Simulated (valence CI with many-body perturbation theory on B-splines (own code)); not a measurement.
## Cf57+: E2, M1 decay

Computed by configuration interaction combined with many-body perturbation theory (CI+MBPT): five valence electrons over a frozen Dirac-Fock core [Kr], radial functions for each j: 7 s, 7 p, 8 d, 6 f, 4 g, 1 h, with the one-electron correlation potential Σ1 (screened to all orders), the two-electron term Σ2, the three-electron term Σ3, Breit, model QED; selected single and double excitations, second order for the rest (own B-spline code, finite nucleus).

The last digits are not significant, and no measured levels were compared; by estimate large intervals hold to a few tenths of a per cent, small ones and those within an open d or f shell to about a per cent. The list stops below the first excitations out of the core. Only levels of the ground parity were solved; by the run's estimate the other parity begins above the list, which can be wrong where configurations are misplaced.

Lines 51 to 81 of 81 in falling wavelength, among levels below 1648800 cm⁻¹, chosen from the decays that carry over 1 % of a level's rate. Wavelengths and rates use the calculated energies. Electric multipoles are in the length gauge, E1 and E2 with the static RPA response of the core. S is in atomic units (e²a₀⁴ for E2 and M2, e²a₀⁶ for E3), for M1 in squared Bohr magnetons. Weak lines are less certain than strong ones. Lines between different terms over intervals too small for the method are left out, as are lines whose strength nearly cancels. The highest levels of a list are the least certain.

Levels are named by their leading jj configuration (3d3/2^4 stands for four electrons in 3d with j = 3/2), which in mixed levels can hold well under half, so a name can repeat and another be missing. Letters in brackets count levels of one name in rising energy.

| λ vac (nm) | Upper | Lower | Type | A (s⁻¹) | S (a.u.) |
| --- | --- | --- | --- | --- | --- |
| 14.97 | (4d3/2^2 4d5/2^3) J=7/2 [c] | (4d3/2^3 4d5/2^2) J=7/2 [b] | M1 | 1.31e+06 | 1.30e+00 |
| 14.76 | (4d3/2^2 4d5/2^3) J=9/2 [b] | (4d3/2^3 4d5/2^2) J=11/2 | M1 | 1.13e+06 | 1.34e+00 |
| 14.64 | (4d3/2^3 4d5/2^2) J=5/2 [b] | (4d3/2^4 4d5/2) J=5/2 | M1 | 5.23e+04 | 3.65e-02 |
| 14.64 | (4d3/2^3 4d5/2^2) J=5/2 [b] | (4d3/2^4 4d5/2) J=5/2 | E2 | 1.22e+04 | 4.37e-03 |
| 14.63 | (4d3/2^2 4d5/2^3) J=3/2 [c] | (4d3/2^3 4d5/2^2) J=3/2 [b] | M1 | 8.73e+05 | 4.06e-01 |
| 14.58 | (4d3/2^2 4d5/2^3) J=7/2 [c] | (4d3/2^3 4d5/2^2) J=5/2 [b] | M1 | 5.59e+05 | 5.13e-01 |
| 14.53 | (4d3/2^2 4d5/2^3) J=9/2 [b] | (4d3/2^3 4d5/2^2) J=7/2 [a] | M1 | 8.88e+05 | 1.01e+00 |
| 14.36 | (4d3/2^2 4d5/2^3) J=3/2 [b] | (4d3/2^3 4d5/2^2) J=3/2 [a] | M1 | 5.42e+05 | 2.38e-01 |
| 14.36 | (4d3/2^2 4d5/2^3) J=5/2 [c] | (4d3/2^3 4d5/2^2) J=3/2 [a] | M1 | 9.74e+05 | 6.42e-01 |
| 14.33 | (4d3/2^2 4d5/2^3) J=7/2 [b] | (4d3/2^3 4d5/2^2) J=7/2 [a] | M1 | 7.66e+04 | 6.68e-02 |
| 14.26 | (4d3/2^3 4d5/2^2) J=7/2 [b] | (4d3/2^4 4d5/2) J=5/2 | M1 | 1.04e+05 | 8.91e-02 |
| 14.20 | (4d3/2^2 4d5/2^3) J=7/2 [c] | (4d3/2^3 4d5/2^2) J=9/2 | M1 | 1.25e+06 | 1.06e+00 |
| 14.19 | (4d3/2^3 4d5/2^2) J=1/2 | (4d3/2^4 4d5/2) J=5/2 | E2 | 9.54e+03 | 9.79e-04 |
| 14.18 | (4d3/2^2 4d5/2^3) J=5/2 [c] | (4d3/2^3 4d5/2^2) J=7/2 [a] | M1 | 1.97e+06 | 1.25e+00 |
| 14.14 | (4d3/2^2 4d5/2^3) J=5/2 [d] | (4d3/2^3 4d5/2^2) J=3/2 [b] | M1 | 1.35e+06 | 8.52e-01 |
| 14.13 | (4d3/2^2 4d5/2^3) J=9/2 [c] | (4d3/2^3 4d5/2^2) J=7/2 [b] | M1 | 1.37e+06 | 1.43e+00 |
| 14.10 | (4d3/2^2 4d5/2^3) J=3/2 [a] | (4d3/2^3 4d5/2^2) J=5/2 [a] | M1 | 2.44e+06 | 1.01e+00 |
| 13.77 | (4d3/2^2 4d5/2^3) J=1/2 [b] | (4d3/2^3 4d5/2^2) J=3/2 [a] | M1 | 1.98e+06 | 3.83e-01 |
| 13.20 | (4d3/2^2 4d5/2^3) J=3/2 [b] | (4d3/2^3 4d5/2^2) J=5/2 [a] | M1 | 8.28e+04 | 2.83e-02 |
| 13.02 | (4d3/2^2 4d5/2^3) J=9/2 [c] | (4d3/2^3 4d5/2^2) J=11/2 | M1 | 2.53e+05 | 2.07e-01 |
| 13.02 | (4d3/2^2 4d5/2^3) J=3/2 [c] | (4d3/2^3 4d5/2^2) J=1/2 | M1 | 5.84e+05 | 1.91e-01 |
| 12.84 | (4d3/2^2 4d5/2^3) J=9/2 [c] | (4d3/2^3 4d5/2^2) J=7/2 [a] | M1 | 7.53e+04 | 5.91e-02 |
| 12.67 | (4d3/2^3 4d5/2^2) J=3/2 [b] | (4d3/2^4 4d5/2) J=5/2 | M1 | 2.99e+05 | 9.00e-02 |
| 12.67 | (4d3/2^3 4d5/2^2) J=3/2 [b] | (4d3/2^4 4d5/2) J=5/2 | E2 | 8.56e+03 | 9.97e-04 |
| 12.66 | (4d3/2^2 4d5/2^3) J=3/2 [c] | (4d3/2^3 4d5/2^2) J=5/2 [b] | M1 | 2.73e+05 | 8.22e-02 |
| 12.63 | (4d3/2^2 4d5/2^3) J=7/2 [c] | (4d3/2^3 4d5/2^2) J=5/2 [a] | M1 | 4.13e+04 | 2.47e-02 |
| 12.57 | (4d3/2^2 4d5/2^3) J=5/2 [d] | (4d3/2^3 4d5/2^2) J=7/2 [b] | M1 | 2.41e+05 | 1.07e-01 |
| 12.29 | (4d3/2^2 4d5/2^3) J=5/2 [d] | (4d3/2^3 4d5/2^2) J=5/2 [b] | M1 | 3.13e+04 | 1.29e-02 |
| 11.66 | (4d3/2^2 4d5/2^3) J=5/2 [d] | (4d3/2^3 4d5/2^2) J=3/2 [a] | M1 | 3.40e+05 | 1.20e-01 |
| 11.54 | (4d3/2^2 4d5/2^3) J=5/2 [d] | (4d3/2^3 4d5/2^2) J=7/2 [a] | M1 | 3.81e+05 | 1.30e-01 |
| 10.88 | (4d3/2^2 4d5/2^3) J=5/2 [d] | (4d3/2^3 4d5/2^2) J=5/2 [a] | M1 | 2.99e+05 | 8.58e-02 |

Timing: the calculation behind this needed 3.6 min of wall time on one thread of Arm Neoverse V1. The host was shared with other jobs.
